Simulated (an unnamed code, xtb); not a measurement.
# C2H2Al2F: where a starting geometry ends

The starting geometry of this gas-phase doublet was built from a drawn formula by distance geometry and a force field; its bonds are those of `F[C@]12[CH][Al]1[AlH]2`.

```xyz
7

C     0.4675    0.4353   -0.7143
C    -0.3877   -0.6102   -0.1520
Al   -0.8984   -0.2004   -2.0771
Al   -0.4906    2.0915   -0.8749
F     1.6952    0.0987   -1.2625
H    -1.1657   -0.2528    0.5778
H    -0.6828    3.6505   -0.6679
```

Q: Where would you expect an optimisation with r2SCAN-D4/def2-SVP to take it?

A: 2 bonds break, giving a structure given below by its coordinates. Contacts that open: C1–Al3 (2.03 → 2.86 Å), Al3–Al4 (2.62 → 4.81 Å).

The energy falls by 2.24 eV over 22 steps:

| step | E − E(last) (eV) |
| --- | --- |
| 1 | 2.239 |
| 3 | 1.007 |
| 6 | 0.723 |
| 8 | 0.532 |
| 10 | 0.301 |
| 13 | 0.074 |
| 15 | 0.013 |
| 17 | 0.002 |
| 20 | 0.000 |
| 22 | 0.000 |

Final geometry (Å):

```xyz
7

C     0.2940    0.7760   -1.0404
C    -0.6939   -0.0681   -0.6824
Al   -0.4865   -1.9535   -1.3811
Al    0.4235    2.7011   -0.5522
F     1.2988    0.2307   -1.8270
H    -1.4876    0.3687   -0.0585
H    -0.8109    3.1576    0.3706
```

From the same start GFN2-xTB ends elsewhere, at `C#[C][AlH][Al][F]`.

No frequencies were run, so the end isn't proven a minimum. Open shells are spin-unrestricted. Run with the unnamed code, 2.4 min on 2 threads of Intel(R) Xeon(R) Processor @ 2.70GHz (shared host).
